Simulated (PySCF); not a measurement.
## Assigning NMR signals

Geometry (Å), atoms numbered from 1 in this order:
```xyz
20

C    -2.4637   -0.1400    0.8850
C    -2.2469   -0.0160   -0.6197
Si   -0.4348    0.0701   -1.1393
O     0.3403   -1.2751   -0.6255
C     1.6840   -1.1975   -0.2319
C     1.9408   -0.0019    0.6790
C     1.6132    1.3020   -0.0405
O     0.2659    1.3627   -0.4238
H    -2.0379    0.7183    1.3998
H    -1.9866   -1.0415    1.2626
H    -3.5263   -0.1895    1.1188
H    -2.7090   -0.8619   -1.1250
H    -2.7511    0.8755   -0.9879
H    -0.2500    0.1857   -2.5923
H     1.9182   -2.1325    0.2876
H     2.3186   -1.1246   -1.1246
H     1.2944   -0.0872    1.5542
H     2.9827    0.0035    0.9982
H     2.2469    1.4015   -0.9313
H     1.7964    2.1590    0.6158
```

Computed data (PySCF): σ from GIAO-PBE0/pcSseg-1, GFN2-xTB geometry. Fast rotation and ring inversion assumed for equivalent nuclei, no relativistic terms, no solvent model, one computed conformer.

δ = σ(ref) − σ, references computed at the same level: 13C, 1H vs TMS.

(1) Assign these signals to the numbered atoms. 13C{1H} NMR (computed): δ 67.3, 36.7, 10.4, 7.0.

(2) Assign these signals to the numbered atoms. 1H NMR (600 MHz, computed): δ 5.07 (m, 1H), 4.42 (m, 2H), 4.19 (m, 2H), 2.20 (m, 1H), 1.28 (m, 1H), 1.09 (t, 3H), 0.40 (m, 2H).

## Answers

(1) 
67.3 → C5/C7, sp3 CH2 bonded to O: deshielded by the electronegative neighbour
36.7 → C6, sp3 CH2 in a ring: a saturated carbon with 2 carbon neighbours and no heteroatom attached
10.4 → C2, sp3 CH2 bonded to Si: an electropositive neighbour leaves it electron-rich and shielded
7.0 → C1, methyl carbon: aliphatic region, no heteroatom directly attached

(2) 
5.07 → H14, hydrogen on a silicon bonded to C, 2 O, in a 6-membered ring
4.42 → H15/H20, hydrogen on an sp3 CH2 bonded to O: its carbon carries O, which withdraws density
4.19 → H16/H19, hydrogen on an sp3 CH2 bonded to O
2.20 → H17, hydrogen on an sp3 CH2 in a ring
1.28 → H18, hydrogen on an sp3 CH2 in a ring
1.09 → H9/H10/H11, hydrogen on a methyl carbon
0.40 → H12/H13, hydrogen on an sp3 CH2 bonded to Si: an electropositive neighbour shields it, as in TMS itself

Shifts are as computed. Against solution values, carbons near 30 ppm lie about +3 ppm off and those near 130 ppm about +5 ppm. Of 1211 compounds with measured shifts, 218 miss one by over three times the rms of a fit or turn the order of signals round; such compounds aren't used in these exercises. Multiplicities follow the n + 1 count of equivalent neighbours, as no J values were calculated; m marks all less simple cases, F and P coupling included.

The PBE0/pcSseg-1 NMR shielding run behind this (20 atoms in its input) took 62 s of wall time on one thread of Arm Neoverse N1, with a peak memory of 0.92 GiB. The host was shared with other jobs, which can slow a run.
